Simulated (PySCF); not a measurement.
An equivalent PySCF input for Rn (radon, neutral), [Rn], closed-shell 1S, with scalar relativity by spin-free X2C-1e:

```python
from pyscf import gto, scf, dft, mp, cc
import basis_set_exchange as bse
mol = gto.M(atom="Rn 0 0 0", charge=0, spin=0, symmetry="D2h",
            basis=gto.basis.parse(bse.get_basis("x2c-QZVPPall", elements=["Rn"], fmt="nwchem")),
            nucmod="G")
mf = dft.UKS(mol, xc="LDA,VWN").sfx2c1e()
mf.irrep_nelec = {'Ag': (12, 12), 'B1g': (3, 3), 'B2g': (3, 3), 'B3g': (3, 3), 'Au': (1, 1), 'B1u': (7, 7), 'B2u': (7, 7), 'B3u': (7, 7)}
mf.kernel()
```

It reaches the same state as the run whose output follows, with an energy that differs only through the grid. The run itself started from symmetry-adapted Hartree-Fock orbitals and held the occupation by maximum overlap, on a logarithmic radial grid, so the iterations belong to that start.

```
SCF conv_tol = 1e-09
number electrons alpha = 43  beta = 43
XC functionals = LDA,VWN
    P. A. M. Dirac.,  Math. Proc. Cambridge Philos. Soc. 26, 376 (1930)
    F. Bloch.,  Z. Phys. 57, 545 (1929)
    S. H. Vosko, L. Wilk, and M. Nusair.,  Can. J. Phys. 58, 1200 (1980)
cycle= 1 E= -23549.2331842759  delta_E= -0.0708  |g|= 0.149  |ddm|= 0.915
cycle= 2 E= -23549.233653673  delta_E= -0.000469  |g|= 0.109  |ddm|= 0.174
cycle= 3 E= -23549.2340635983  delta_E= -0.00041  |g|= 0.00402  |ddm|= 0.0712
cycle= 4 E= -23549.2340636169  delta_E= -1.86e-08  |g|= 0.00271  |ddm|= 0.00764
cycle= 5 E= -23549.234065125  delta_E= -1.51e-06  |g|= 0.000359  |ddm|= 0.00429
cycle= 6 E= -23549.2340651364  delta_E= -1.14e-08  |g|= 1.01e-06  |ddm|= 0.000404
cycle= 7 E= -23549.2340651364  delta_E= 2.55e-11  |g|= 3.59e-07  |ddm|= 1.66e-06
converged SCF energy = -23549.2340651364  <S^2> = -4.9737992e-14  2S+1 = 1
```

Spin-orbit coupling, which splits the p, d and f shells strongly at this Z, is absent.
